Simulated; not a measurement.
**Molecular dynamics of BrFH₃NSi**

input.yaml

```yaml
crystal:
  periodic: [false, false, false]
  atoms:
    - { symbol: "N", position_ang: [-0.012593, 0.905301, -0.125764] }
    - { symbol: Si, position_ang: [0.440048, -0.910076, 0.134037] }
    - { symbol: F, position_ang: [-0.108951, -1.071495, 1.681796] }
    - { symbol: Br, position_ang: [-0.941027, -2.162347, -1.178541] }
    - { symbol: H, position_ang: [-0.491016, 1.486743, 0.582398] }
    - { symbol: H, position_ang: [-0.184091, 1.252754, -1.079797] }
    - { symbol: H, position_ang: [1.358832, 0.431121, -0.059728] }
magnetization:
  spin_polarized: true
basis:
  gaussian: { orbitals: def2-SVP }
hamiltonian:
  xc: pbe
  dispersion: d4
md:
  timestep: 0.5
  n_steps: 200
  ensemble: nve
  temperature: 300.0
  initial_velocities: maxwell_boltzmann
  seed: 9684
```

Command:

```bash
$ dft run input.yaml --threads 2 --pin off --max-ram 3072MiB --backend cpu --events-out ev --progress --plain --runs-dir out
```

It starts at the highest image of a converged band. Of that band: Neighbouring images differ by up to 1.7 eV, so the band resolves the path poorly. A vibrational analysis at the climbing image gives one clearly imaginary mode, 1336i cm⁻¹: a first-order saddle point.

Output, in part (step lines, the closing report, with atoms numbered from 0):

```
md step     0: t =     0.00 fs  T =   300.0 K  F+E_penalty+E_count = -82147.59001054 eV  E_kin = 0.193890 eV  conserved = -82147.39612054 eV  (30 SCF iters)
md step     1: t =     0.50 fs  T =   298.9 K  F+E_penalty+E_count = -82147.58933080 eV  E_kin = 0.193211 eV  conserved = -82147.39611988 eV  (33 SCF iters)
md step     2: t =     1.00 fs  T =   295.9 K  F+E_penalty+E_count = -82147.58732546 eV  E_kin = 0.191238 eV  conserved = -82147.39608702 eV  (33 SCF iters)
md step     3: t =     1.50 fs  T =   291.7 K  F+E_penalty+E_count = -82147.58457452 eV  E_kin = 0.188544 eV  conserved = -82147.39603082 eV  (33 SCF iters)
md step     4: t =     2.00 fs  T =   287.9 K  F+E_penalty+E_count = -82147.58201604 eV  E_kin = 0.186049 eV  conserved = -82147.39596657 eV  (33 SCF iters)
md step     5: t =     2.50 fs  T =   285.9 K  F+E_penalty+E_count = -82147.58070153 eV  E_kin = 0.184791 eV  conserved = -82147.39591027 eV  (33 SCF iters)
md step     6: t =     3.00 fs  T =   287.3 K  F+E_penalty+E_count = -82147.58154026 eV  E_kin = 0.185667 eV  conserved = -82147.39587374 eV  (33 SCF iters)
md step     7: t =     3.50 fs  T =   292.8 K  F+E_penalty+E_count = -82147.58511029 eV  E_kin = 0.189249 eV  conserved = -82147.39586141 eV  (33 SCF iters)
[... lines left out ...]
Total energy: -82149.42698555 eV, -3018.9357588374 hartree
Atom 0 at    -0.162498     0.687022    -0.326741 Å, force     0.254171     0.583973    -0.812375 eV/Å
Atom 1 at     0.374328    -0.887421     0.188645 Å, force     0.311309     1.916179     1.157092 eV/Å
Atom 2 at    -0.050651    -1.098128     1.830834 Å, force     0.733210    -0.241407    -2.028698 eV/Å
Atom 3 at    -0.915282    -2.100527    -1.183298 Å, force     0.220475    -0.662794     0.315521 eV/Å
Atom 4 at     0.460541     1.522900    -0.616192 Å, force    -1.256024    -1.851412     0.536382 eV/Å
Atom 5 at    -0.896509     0.407978    -1.016109 Å, force     0.360401     1.267170     0.245105 eV/Å
Atom 6 at     1.894189    -0.756782    -0.085487 Å, force    -0.623542    -1.011709     0.586971 eV/Å
Dipole moment:     0.229378     0.186412    -0.380883 e Å
```

The steps, from the saved trajectory:

```csv
time (fs),T (K),potential energy less start (eV),conserved less start (meV/atom)
0.0,300,0.000,0.00
3.0,287,0.008,0.04
6.0,383,-0.053,0.04
9.0,726,-0.275,0.09
12.0,1582,-0.828,0.07
15.0,2865,-1.659,-0.21
18.0,3509,-2.076,-0.31
21.0,3103,-1.813,-0.19
24.0,2312,-1.301,-0.09
27.0,1696,-0.902,-0.06
30.0,1206,-0.588,-0.33
33.0,430,-0.081,0.41
36.0,1771,-0.954,-0.47
39.0,2327,-1.311,-0.23
42.0,2214,-1.237,-0.06
45.0,2380,-1.345,-0.04
48.0,2941,-1.708,-0.21
51.0,2980,-1.735,-0.45
54.0,1699,-0.903,0.11
57.0,1035,-0.475,-0.02
60.0,970,-0.433,0.05
63.0,1575,-0.824,-0.02
66.0,2598,-1.487,-0.15
69.0,3276,-1.925,-0.25
72.0,3140,-1.837,-0.16
75.0,2553,-1.457,-0.09
78.0,1835,-0.992,-0.07
81.0,1257,-0.619,-0.03
84.0,1048,-0.483,0.02
87.0,1339,-0.672,-0.11
90.0,1628,-0.859,-0.07
93.0,2027,-1.116,-0.04
96.0,2769,-1.597,-0.19
99.0,3158,-1.849,-0.25
```

All steps were run. The conserved energy stayed within 0.48 meV per atom of its start (net change -0.23 meV per atom), so the integration is sound. The kinetic energy rose, since the run started high on the potential surface and went downhill. A run of 0.1 ps of so small a system gives no equilibrium averages. The orbitals stay closed-shell, which can raise the energy where a bond breaks towards radicals; this wasn't checked here.

Between its relaxed ends the band would form N1–H7 and break Si2–H7. These pairs go: N1–H7 1.45 → 2.52 Å, Si2–H7 1.64 → 1.55 Å. In the last frame they stand as before the step (other bonds may differ from the relaxed reactants and products). It ends as one piece, BrFH3NSi. Pairs count as bonded within 1.25 times the sum of covalent radii (0.12 Å more for H–H).

Last frame:

```xyz
7
Properties=species:S:1:pos:R:3
N -0.163 0.687 -0.327
Si 0.374 -0.887 0.189
F -0.051 -1.098 1.831
Br -0.915 -2.100 -1.183
H 0.461 1.523 -0.616
H -0.896 0.408 -1.016
H 1.894 -0.757 -0.086
```

The run took 4.8 min on 2 threads of Intel(R) Xeon(R) Platinum 8488C (Sapphire Rapids) (shared host), peak memory 0.18 GiB.
